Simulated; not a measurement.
Co2(CO)6(mu-HCCCl) (C₈HClCo₂O₆). Total charge 0; singlet. Geometry PBE-D4/def2-SVP; atoms count from 1.

Cartesian coordinates in Å:
```
Co 0.731 0.898 0.438
C 2.412 1.428 0.598
O 3.514 1.767 0.694
C 0.215 0.901 2.165
O -0.103 0.883 3.275
C -0.009 2.375 -0.299
O -0.474 3.312 -0.790
Co -0.840 -0.804 -0.424
C -1.053 -2.316 -1.320
O -1.181 -3.303 -1.910
C -1.701 -1.199 1.109
O -2.235 -1.468 2.098
C -1.954 0.282 -1.347
O -2.651 0.979 -1.949
C 0.928 -0.298 -1.101
H 1.393 -0.226 -2.090
C 1.028 -0.987 0.074
Cl 1.981 -2.223 0.778
```

Single mean-field runs in def2-TZVP are fitted with def2-universal-jkfit. The restricted singlet is unstable towards broken spin symmetry in Hartree–Fock (as tested in another run); at PBE0-D4/def2-TZVP this wasn't settled.

**Question.** Estimate the Mulliken populations from the PBE0/def2-TZVP orbitals of the program.

**Answer.** 
```
atom  charge (e)  d electrons
 Co1        0.14         7.76
  C2        0.03            –
  O3       -0.07            –
  C4        0.00            –
  O5       -0.06            –
  C6        0.00            –
  O7       -0.06            –
 Co8        0.14         7.76
  C9        0.03            –
 O10       -0.07            –
 C11        0.00            –
 O12       -0.06            –
 C13        0.00            –
 O14       -0.06            –
 C15       -0.04            –
 H16        0.16            –
 C17       -0.02            –
Cl18       -0.06            –
```
Mulliken values depend strongly on the basis.

**Question.** And the Mayer bond orders between heavy atoms (over 0.3)?

**Answer.** Co1–C2 0.86 (1.77 Å); Co1–C4 0.82 (1.80 Å); Co1–C6 0.83 (1.81 Å); Co1–Co8 0.49 (2.47 Å); Co1–C15 0.65 (1.96 Å); Co1–C17 0.70 (1.94 Å); Co8–C9 0.86 (1.77 Å); Co8–C11 0.82 (1.80 Å); Co8–C13 0.83 (1.81 Å); Co8–C15 0.65 (1.96 Å); Co8–C17 0.70 (1.94 Å); C2–O3 2.32 (1.16 Å); C4–O5 2.31 (1.16 Å); C6–O7 2.31 (1.16 Å); C9–O10 2.32 (1.16 Å); C11–O12 2.31 (1.16 Å); C13–O14 2.31 (1.16 Å); C15–C17 1.27 (1.37 Å); C17–Cl18 1.07 (1.71 Å).
